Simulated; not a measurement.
`[F][Al]1[CH2][SiH]1Cl` + H₂ → `[F][Al]1[CH2][SiH2]1` + HCl at 600 K and 1 bar (hydrogenolysis of the Si–Cl bond).

Isolated molecules relaxed with PBE0-D4/def2-TZVP; ΔE leaves out vibrations. CCSD(T)/CBS is the MP2 limit (def2-TZVPP, def2-QZVPP) plus CCSD(T) − MP2 in def2-TZVPP, frozen cores. This one scheme is used for every species.

```tsv
species	CCSD(T)/CBS energy (Eh)	H − E (kJ/mol)	S (J/(mol·K))
`[F][Al]1[CH2][SiH]1Cl`	-1130.60396	159.3	440.7
H₂	-1.17544	43.9	150.8
`[F][Al]1[CH2][SiH2]1`	-671.36747	168.6	402.7
HCl	-460.38127	35.4	207.2
```

H − E and S are ideal-gas, rigid-rotor, harmonic terms from PBE0-D4/def2-TZVP, for one conformer and one mirror image of each species. For small species the MP2-based limit differs from directly extrapolated CCSD(T) by up to some mEh (0.8 for H₂); such offsets cancel only in part. 1 Eh = 2625.50 kJ/mol, R = 8.31446 J/(mol·K).

Question: By hand: ΔE, ΔH, ΔS and ΔG.

Answer: ΔE = (-671.36747) + (-460.38127) − (-1130.60396) − (-1.17544) = 0.03066 Eh = 80.5 kJ/mol. Δ(H − E) = 168.6 + 35.4 − 159.3 − 43.9 = 0.8, so ΔH = 81.3 kJ/mol. ΔS = 402.7 + 207.2 − 440.7 − 150.8 = 18.4 J/(mol·K). ΔG = 81.3 − 600 × (18.4)/1000 = 70.3 kJ/mol.

Question: By hand: the equilibrium constant, and the temperature at which ΔG would vanish if ΔH and ΔS stayed fixed.

Answer: log₁₀ K = −ΔG/(RT ln 10) = -6.1. ΔG = 0 at ΔH/ΔS = 4418 K, far beyond where these terms or the molecules hold.

ΔH outweighs TΔS. A doubt of 5 kJ/mol in ΔE shifts log₁₀ K by 0.4 here. Other conformers and mirror images would add mixing entropy, several J/(mol·K) or more a flexible species. These are equilibria of isolated gas molecules and say nothing of rates. Largest T1 diagnostic: 0.014 (customary marks: 0.02 for closed shells, 0.045 for open ones).

Wall times of runs on species here (2 to 8 atoms): CCSD(T)/def2-QZVPP single point (2 runs), 0.15 to 0.95 s each; PBE0-D4/def2-TZVPP single point (4 runs), 0.05 to 1.9 s each; PBE0-D4/def2-TZVP relaxation (4 runs), 0.15 to 18 s each; CCSD(T)/def2-TZVPP single point (4 runs), 0.1 to 43 s each; MP2/def2-QZVPP single point (2 runs), 11 to 12 s each; PBE0-D4/def2-TZVP vibrational analysis (4 runs), 0.15 to 70 s each. They ran on 2 threads of AMD EPYC 9R45 or Intel Xeon 6975P-C (where recorded). Some hosts were shared with other jobs. The program was a development build.
